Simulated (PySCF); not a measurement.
Calculated properties of B(IMe)H3 (`[H]B([H])([H])<-[c-]1n(C)cc[n+]1C`)

B(IMe)H3, C5H11BN2.
Bonds: B1–C2, C2–N3, C2–N7, N3–C4, N3–C5, C5–C6, C6–N7, N7–C8. Hydrogens: H17, H18, H19 on B1; H9, H10, H11 on C4; H12 on C5; H13 on C6; H14, H15, H16 on C8.

PBE0-D3(BJ)/def2-SVP geometry optimisation, gas phase (PySCF):

- Point group: Cs
- Rotational constants A, B, C: 3.215, 2.065, 1.291 GHz

From wB97X-D/def2-SVPD ground state and vertical TDDFT (core frozen in the response) (PySCF):

- Dipole moment: 6.32 D
- HOMO energy: -8.41 eV
- LUMO energy: 1.96 eV
- HOMO–LUMO gap: 10.37 eV
- Lowest singlet excitation: 6.15 eV (202 nm, f = 0.270)
- Strongest line among the 10 lowest singlet transitions: S1 at 6.15 eV (202 nm, f = 0.270)
- Lowest triplet excitation (Tamm–Dancoff): 4.72 eV
- Static isotropic polarisability: 93.1 au
- Electronic spatial extent ⟨r²⟩ about the centre of nuclear charge: 979 bohr²

KT2/pcSseg-1 ground state and GIAO shieldings, non-relativistic (PySCF):

- 13C chemical shifts (computed TMS as zero) by class: 171.9 (C2), 113.4 (C5/C6), 37.9 (C4/C8) ppm
- 1H chemical shifts (computed TMS as zero) by class: 6.38 (H12/H13), 3.56 (H9/H10/H11/H14/H15/H16), 1.42 (H17/H18/H19) ppm
- Isotropic shieldings of nuclei other than C and H, by class: 145 (B1), 75 (N3/N7) ppm

B3LYP/pcJ-1 indirect spin-spin coupling, non-relativistic, gas phase; spin–dipole term left out for some pairs (PySCF):

- Largest of the computed one-bond spin–spin couplings (means over like bonds): 13C–1H +203.1 (C5–H12 and 1 like it), 13C–1H +147.2 (C4–H9 and 5 like it), 11B–1H +98.4 (B1–H17 and 2 like it), 13C–13C +82.9 (C5–C6), 13C–11B +51.8 (C2–B1), 15N–13C -14.4 (N3–C4 and 1 like it), 15N–13C -12.7 (N3–C5 and 1 like it), 15N–13C -9.5 (N3–C2 and 1 like it) Hz

**delta-SCF UKS SCAN, pcX-2 on the ionised atom, pcseg-1 elsewhere, spin-free X2C (PySCF)**

- Core binding energies: B1s 192.4 (B1), C1s 291.4 (C5/C6), C1s 291.6 (C2), C1s 292.2 (C4/C8), N1s 406.6 (N3/N7) eV

Monoisotopic mass (most abundant isotopes): 110.1015 u.

The polarisability is 13.79 Å³ as a volume (1 au = 0.148185 Å³), or 1.55 au for each of the 60 electrons. The 10 singlets span 6.15 to 7.89 eV, and their oscillator strengths add up to 0.53. The principal polarisabilities are 67.5, 104.2 and 107.5 au; their mean is the isotropic value. With B = h/(8π²I), that is 505.379 GHz u Å² over I, the principal moments of inertia are 157.2, 244.8 and 391.6 u Å² (most abundant isotopes). In atomic units the dipole is 2.49 e·bohr (1 au = 2.5417 D). No computed singlet falls in the visible range (750 to 380 nm, 1.65 to 3.26 eV); S1 lies 2.89 eV above its blue end. The vertical singlet–triplet gap S1 − T1 is 1.43 eV (TDDFT singlet less Tamm–Dancoff triplet).

 NMR classes are plain means over equivalent atoms (diastereotopic ones count apart unless rotation or inversion swaps them), as if these changed places fast; in this geometry the members of some classes differ.

One conformer stands for the species.

Run times: 5 timed runs behind this (inputs of 19 atoms) took 1.9 to 4.6 min of wall time each (median 2.6 min), on one thread of AMD EPYC. Among them: KT2/pcSseg-1 NMR shielding, 1.9 min; TDDFT wB97X-D/def2-SVPD, 2.3 min; B3LYP/pcJ-1 indirect spin-spin coupling, 3.6 min; PBE0-D3(BJ)/def2-SVP geometry optimisation, 4.6 min. Each time covers all that its run computed. The hosts were shared with other jobs.
